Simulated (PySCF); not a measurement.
Input for PySCF:
```python
from pyscf import gto, scf, dft
from pyscf.prop import polarizability

mol = gto.Mole()
mol.atom = '''
    B    -0.364389    0.603335    0.201147
    Cl    0.811168    1.670876   -0.470242
    Cl   -1.760357    1.225933    0.997539
    O    -0.310740   -0.743918    0.095060
    C     0.718361   -1.566920   -0.308410
    C     0.190857   -2.915294   -0.679448
    O     1.854578   -1.212952   -0.312446
    H     1.013254   -3.570674   -0.948376
    H    -0.497835   -2.815451   -1.515688
    H    -0.363264   -3.328058    0.160516
'''
mol.basis = '6-31g'
mol.charge = 0
mol.spin = 0
mol.verbose = 4
mol.build()

mf = dft.RKS(mol)
mf.xc = 'camb3lyp'
mf.kernel()
alpha = mf.Polarizability().polarizability()[2, 2]
print('alpha_zz =', alpha)
```

Q: Give the HOMO energy at the level CAMB3LYP/6-31G, polarisability in PySCF.

A: -10.04 eV

Q: What polarisability along z does CAMB3LYP/6-31G, polarisability give?

A: 35.2 bohr³

Q: Estimate the nuclear repulsion energy that CAMB3LYP/6-31G, polarisability returns for this input.

A: 407.6221 Eh

Q: What is the computed dipole moment (CAMB3LYP/6-31G, polarisability)?

A: 2.96 D

Q: Estimate the Mulliken (on the basis functions themselves) charges in atom order that CAMB3LYP/6-31G, polarisability returns for this input.

A: B1 0.19, Cl2 0.02, Cl3 -0.01, O4 -0.48, C5 0.48, C6 -0.45, O7 -0.32, H8 0.18, H9 0.19, H10 0.19

Q: What is the computed total energy (CAMB3LYP/6-31G, polarisability)?

A: -1173.602271 Ha
